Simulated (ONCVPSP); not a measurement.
# PBEsol ONCV dataset for hafnium (Hf), scalar-relativistic all-electron reference.

The input file (ONCVPSP 4.0.1):

```
# ATOM AND REFERENCE CONFIGURATION
# atsym  z   nc   nv     iexc    psfile
  Hf 72.00   10    3  -116133      upf
#
#   n    l    f
    1    0    2.00
    2    0    2.00
    2    1    6.00
    3    0    2.00
    3    1    6.00
    3    2   10.00
    4    0    2.00
    4    1    6.00
    4    2   10.00
    4    3   14.00
    5    0    2.00
    5    1    6.00
    5    2    2.00
#
# PSEUDOPOTENTIAL AND OPTIMIZATION
# lmax
    2
#
#   l,   rc,      ep,       ncon, nbas, qcut
    0    1.50    0.00    4    8    7.20
    1    1.85    0.00    4    7    7.40
    2    2.70    0.00    4    8    7.10
#
# LOCAL POTENTIAL
# lloc, lpopt,  rc(5),   dvloc0
    4    5    1.30    3.00
#
# VANDERBILT-KLEINMAN-BYLANDER PROJECTORs
# l, nproj, debl
    0    2    3.50
    1    2    2.60
    2    1    2.20
#
# MODEL CORE CHARGE
# icmod, fcfact, rcfact
    3    2.75    1.00
#
# LOG DERIVATIVE ANALYSIS
# epsh1, epsh2, depsh
   -5.00    5.00    0.04
#
# OUTPUT GRID
# rlmax, drl
    6.00    0.01
#
# TEST CONFIGURATIONS
# ncnf
    4
# nvcnf
#   n    l    f
    4
    5    0    2.00
    5    1    6.00
    5    2    2.00
    6    0    2.00
#
    4
    5    0    2.00
    5    1    6.00
    5    2    2.00
    6    0    1.00
#
    3
    5    0    2.00
    5    1    6.00
    5    2    1.00
#
    4
    5    0    2.00
    5    1    6.00
    5    2    3.00
    6    0    1.00
#
```

Command:

```bash
oncvpsp.x < Hf.dat > Hf.out
```

The program printed (shortened: citation, most of the input echo, consistency checks and plot data are left out):

```
ONCVPSP  (Optimized Norm-Conservinng Vanderbilt PSeudopotential)
scalar-relativistic version 4.0.1

#   n    l    f        energy (Ha)
    1    0    2.00    -2.3989559E+03
    2    0    2.00    -4.1073604E+02
    2    1    6.00    -3.6074267E+02
    3    0    2.00    -9.4006633E+01
    3    1    6.00    -7.9074340E+01
    3    2   10.00    -6.1399514E+01
    4    0    2.00    -1.9370329E+01
    4    1    6.00    -1.4471492E+01
    4    2   10.00    -8.1435391E+00
    4    3   14.00    -1.1735915E+00
    5    0    2.00    -3.0175589E+00
    5    1    6.00    -1.8612077E+00
    5    2    2.00    -6.1348959E-01

Reference configufation results
  iterations    32
  all-electron total energy (Ha)   -1.50728469D+04

Begin loop to  construct optimized pseudo wave functions
and semi-local pseudopoentials for all angular momenta

   Wellstate for l =  0  n =  7
     eigenvalue =   0.4824
     asymptotic potential =   0.9824
     half-point radius =  3.4454

Calculating optimized projector #   1

 for l=   0

    Fraction of norm inside rc  0.844062
    Optimizing pswf for qcut=   7.20 a_B^-1,  ecut=  25.94 Ha
    Residual kinetic energy error=  6.76D-05 Ha

    Energy error per electron        Cutoff
         Ha          eV             Ha
         0.01000     0.27211       17.24
         0.00100     0.02721       21.55
         0.00010     0.00272       25.68
         0.00001     0.00027       71.62

Calculating optimized projector #   2

 for l=   0

    Fraction of norm inside rc  0.037411
    Optimizing pswf for qcut=   7.20 a_B^-1,  ecut=  25.94 Ha
    Residual kinetic energy error=  4.20D-05 Ha

    Energy error per electron        Cutoff
         Ha          eV             Ha
         0.01000     0.27211       14.62
         0.00100     0.02721       20.15
         0.00010     0.00272       24.37
         0.00001     0.00027       39.05

   Wellstate for l =  1  n =  7
     eigenvalue =   0.7388
     asymptotic potential =   1.2388
     half-point radius =  3.7891

Calculating optimized projector #   1

 for l=   1

    Fraction of norm inside rc  0.866775
    Optimizing pswf for qcut=   7.40 a_B^-1,  ecut=  27.37 Ha
    Residual kinetic energy error=  8.27D-07 Ha

    Energy error per electron        Cutoff
         Ha          eV             Ha
         0.01000     0.27211        7.40
         0.00100     0.02721       15.93
         0.00010     0.00272       21.00
         0.00001     0.00027       24.21

Calculating optimized projector #   2

 for l=   1

    Fraction of norm inside rc  0.065260
    Optimizing pswf for qcut=   7.40 a_B^-1,  ecut=  27.37 Ha
    Residual kinetic energy error=  4.26D-06 Ha

    Energy error per electron        Cutoff
         Ha          eV             Ha
         0.01000     0.27211        6.86
         0.00100     0.02721       15.95
         0.00010     0.00272       21.88
         0.00001     0.00027       26.15

Calculating optimized projector #   1

 for l=   2

    Fraction of norm inside rc  0.786068
    Optimizing pswf for qcut=   7.10 a_B^-1,  ecut=  25.22 Ha
    Residual kinetic energy error=  1.77D-09 Ha

    Energy error per electron        Cutoff
         Ha          eV             Ha
         0.01000     0.27211        9.04
         0.00100     0.02721       12.36
         0.00010     0.00272       15.26
         0.00001     0.00027       17.61

Construct Vanderbilt / Kleinmman-Bylander projectors

B matrix Hermiticity error, ll=   0
   1   2   -4.1812E-04

  Orthonormal projector coefficients  1.1634E+01  7.5231E-01

B matrix Hermiticity error, ll=   1
   1   2   -2.7033E-04

  Orthonormal projector coefficients  5.4903E+00  8.2449E-01

Model core correction analysis
  based on d2Exc/dn_idn_j

d2excae - all-electron derivatives

   -2.660220D-02   -2.332580D-02   -1.077663D-02
   -2.332579D-02   -2.384948D-02   -1.564326D-02
   -1.077619D-02   -1.564232D-02   -2.561149D-02

d2excps - pseudofunction derivatives with no core correction

   -4.488944D-02   -3.581237D-02   -1.441754D-02
   -3.581361D-02   -3.227117D-02   -1.855011D-02
   -1.441750D-02   -1.854894D-02   -2.790975D-02

rms 2nd derivative error    9.224990E-03

rmatch, rhocmatch    1.0271    7.5264

Teter function model core charge with specified parameters

d2excps - pseudofunction derivatives with core correction

   -3.961772D-02   -3.241779D-02   -1.382138D-02
   -3.241851D-02   -3.013215D-02   -1.821236D-02
   -1.382114D-02   -1.821118D-02   -2.787364D-02

rms 2nd derivative error    6.758342E-03

Pseudoatom total energy  -48.533186

Diagnostic tests using Vanderbilt-Kleinman-Bylander pseudopotentials
  1 or more projectors used as specified by nproj input data

   l    rcore       rmatch      e in        delta e   norm test  slope test

   0   1.5062252   1.5519575  -3.0175589   0.0000003   1.0001660   1.0001765
   0   1.5062252   1.5519575   0.4824411   0.0000685   1.0005082   1.0005082

   1   1.8570313   1.9134148  -1.8612077  -0.0000017   1.0001256   1.0001343
   1   1.8570313   1.9134148   0.7387923   0.0000353   1.0002888   1.0002888

   2   2.7070234   2.7892145  -0.6134896  -0.0000006   0.9999988   1.0000047

 Testing for bound ghosts
   n   l    E NL Schr. Eq   E Basis Diag.   E Cutoff

   1   0       -3.017559       -3.017552    116.05

   2   1       -1.861209       -1.861203     64.81

   3   2       -0.613490       -0.613420     35.29

 Testing for highly-localized positive-energy ghosts
       l    <radius>/rc     E Basis Diag.   E Cutoff

       0        0.621516        9.893218    116.05  WARNING - GHOST(+)

Test configuration 0

   n   l     f        eae           eps        diff
   1   0  2.0000-2398.95594045
   2   0  2.0000 -410.73604171
   2   1  6.0000 -360.74267245
   3   0  2.0000  -94.00663328
   3   1  6.0000  -79.07433985
   3   2 10.0000  -61.39951363
   4   0  2.0000  -19.37032876
   4   1  6.0000  -14.47149218
   4   2 10.0000   -8.14353910
   4   3 14.0000   -1.17359152
   5   0  2.0000   -3.01755894   -3.01755860    3.35D-07
   5   1  6.0000   -1.86120774   -1.86120947   -1.73D-06
   5   2  2.0000   -0.61348959   -0.61349018   -5.87D-07

    Total energies and differences
      AE_ref= -1.50728469D+04  AE_tst= -1.50728469D+04  dif=  0.00D+00
      PS_ref= -4.85331858D+01  PS_tst= -4.85331858D+01  dif= -1.42D-14
      PSP excitation error=  1.42D-14

Test configuration 1

   n   l     f        eae           eps        diff
   1   0  2.0000-2398.39720691
   2   0  2.0000 -410.18110614
   2   1  6.0000 -360.18756294
   3   0  2.0000  -93.45226497
   3   1  6.0000  -78.51995669
   3   2 10.0000  -60.84525458
   4   0  2.0000  -18.81576898
   4   1  6.0000  -13.91693594
   4   2 10.0000   -7.58914458
   4   3 14.0000   -0.61959107
   5   0  2.0000   -2.46372161   -2.46149153    2.23D-03
   5   1  6.0000   -1.30789827   -1.30620646    1.69D-03
   5   2  2.0000   -0.09975201   -0.09988635   -1.34D-04
   6   0  2.0000   -0.18856159   -0.18930916   -7.48D-04

    Total energies and differences
      AE_ref= -1.50728469D+04  AE_tst= -1.50736617D+04  dif= -8.15D-01
      PS_ref= -4.85331858D+01  PS_tst= -4.93496590D+01  dif= -8.16D-01
      PSP excitation error=  1.66D-03

Test configuration 2

   n   l     f        eae           eps        diff
   1   0  2.0000-2398.65458999
   2   0  2.0000 -410.43690536
   2   1  6.0000 -360.44342818
   3   0  2.0000  -93.70801255
   3   1  6.0000  -78.77570859
   3   2 10.0000  -61.10092835
   4   0  2.0000  -19.07156123
   4   1  6.0000  -14.17270691
   4   2 10.0000   -7.84482118
   4   3 14.0000   -0.87514208
   5   0  2.0000   -2.71923942   -2.71784854    1.39D-03
   5   1  6.0000   -1.56379413   -1.56280350    9.91D-04
   5   2  2.0000   -0.33990324   -0.34018321   -2.80D-04
   6   0  1.0000   -0.40451831   -0.40535992   -8.42D-04

    Total energies and differences
      AE_ref= -1.50728469D+04  AE_tst= -1.50733674D+04  dif= -5.20D-01
      PS_ref= -4.85331858D+01  PS_tst= -4.90544074D+01  dif= -5.21D-01
      PSP excitation error=  7.31D-04

Test configuration 3

   n   l     f        eae           eps        diff
   1   0  2.0000-2399.40796127
   2   0  2.0000 -411.18973157
   2   1  6.0000 -361.19643966
   3   0  2.0000  -94.45656580
   3   1  6.0000  -79.52430692
   3   2 10.0000  -61.85010370
   4   0  2.0000  -19.82068475
   4   1  6.0000  -14.92222272
   4   2 10.0000   -8.59482680
   4   3 14.0000   -1.62402517
   5   0  2.0000   -3.46614442   -3.47191972   -5.78D-03
   5   1  6.0000   -2.29881131   -2.30301595   -4.20D-03
   5   2  1.0000   -0.99585422   -0.99675852   -9.04D-04

    Total energies and differences
      AE_ref= -1.50728469D+04  AE_tst= -1.50720467D+04  dif=  8.00D-01
      PS_ref= -4.85331858D+01  PS_tst= -4.77325221D+01  dif=  8.01D-01
      PSP excitation error= -4.63D-04

Test configuration 4

   n   l     f        eae           eps        diff
   1   0  2.0000-2398.34958018
   2   0  2.0000 -410.13066556
   2   1  6.0000 -360.13721300
   3   0  2.0000  -93.40260089
   3   1  6.0000  -78.47029082
   3   2 10.0000  -60.79532680
   4   0  2.0000  -18.76578253
   4   1  6.0000  -13.86677222
   4   2 10.0000   -7.53862090
   4   3 14.0000   -0.56888375
   5   0  2.0000   -2.41228738   -2.40942197    2.87D-03
   5   1  6.0000   -1.26046058   -1.25846948    1.99D-03
   5   2  3.0000   -0.07349924   -0.07374273   -2.43D-04
   6   0  1.0000   -0.17477170   -0.17555280   -7.81D-04

    Total energies and differences
      AE_ref= -1.50728469D+04  AE_tst= -1.50735664D+04  dif= -7.19D-01
      PS_ref= -4.85331858D+01  PS_tst= -4.92535974D+01  dif= -7.20D-01
      PSP excitation error=  9.44D-04
```

The run took about 6.1 s on one core of a shared server CPU.
